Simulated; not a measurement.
Reactions of FH$_{3}$O$_{2}$Si, SMILES `O[SiH](O)F`.

Computed with an electronic-structure code on PBE0-D4/def2-TZVP structures; ΔE is electronic, products minus reactants. CCSD(T)/CBS is the MP2 limit (def2-TZVPP, def2-QZVPP) plus CCSD(T) − MP2 in def2-TZVPP, frozen cores. Small cases extrapolate CCSD(T) itself. DFT in def2-TZVPP. No spin–orbit coupling; open shells (•) take unrestricted orbitals. Spin–orbit coupling would lower the free atoms: a little for F, O, Si. Elements past krypton have def2 core potentials. For Ge, I outer-core shells are correlated without core-valence functions, so the limit isn't a true one: a few kJ/mol of doubt a bond, and 10 to 20 or more in all where bonds break to atoms. Scalar relativity is left out up to krypton. Each species was taken in one conformer, which may not be the lowest.

| reaction | CCSD/CBS(def2) (kJ/mol) | PBE0-D4 (kJ/mol) | r2SCAN-D4 (kJ/mol) |
| --- | --- | --- | --- |
| `O[SiH](O)F` + `C[SiH2]N` → `C[SiH2]N[SiH](O)O` + H–F | 80 | 76 | 85 |
| `O[SiH](O)F` → H₂O + `O[Si]F` | 264 | 257 | 273 |
| `O[SiH](O)F` → F• + 3 H• + 2 O• + Si• | 2787 | 2756 | 2807 |
| `O[SiH](O)F` → F• + `O[SiH]O`• | 695 | 668 | 675 |
| `O[SiH](O)F` + `Cl[SiH](Cl)[GeH3]` → `O[SiH](O)[SiH](Cl)Cl` + `[F][GeH3]` | 142 | 130 | 135 |
| `O[SiH](O)F` + `C[N]([GeH3])[SiH2]O` → `CN([SiH2]O)[SiH](O)F` + `[OH][GeH3]` | 33 | 28 | 26 |
| `O[SiH](O)F` + `C=C(Cl)[SiH2]S` → `O[SiH](F)[SiH2]S` + `C=C(O)Cl` | 207 | 174 | 183 |
| `O[SiH](O)F` + `CBC(O)F` → `O[C@@H](F)[Si@H](O)F` + `CBO` | -9 | -20 | -16 |
| `O[SiH](O)F` + `C=CF` → `C=C(F)[SiH](O)F` + H₂O | 125 | 118 | 124 |
| `O[SiH](O)F` + `N[SiH2]I` → `N[SiH2][SiH](O)F` + `OI` | 396 | 376 | 385 |

(1) Give the CCSD(T)/CBS values in the same order. (Estimate.)

Largest T1 diagnostic: 0.015, for `O[Si]F`.

Extrapolated directly: `O[SiH](O)F` → H₂O + `O[Si]F`; `O[SiH](O)F` → F• + 3 H• + 2 O• + Si•.

Answers

(1) Computed: 77, 261, 2836, 703, 140, 33, 204, -12, 121, 389 kJ/mol.

Wall times of runs on species here (2 to 15 atoms): PBE0-D4/def2-TZVPP single point (24 runs), 0.15 to 13 s each on 2 to 4 threads, plus one NVIDIA H100 GPU for 4 of the runs; PBE0-D4/def2-TZVP vibrational analysis (17 runs), 0.8 s to 3.1 min each on 2 to 4 threads. They ran on various AMD EPYC, Arm Neoverse and Intel Xeon processors (where recorded). Some hosts and some GPUs were shared, and the program was a development build.
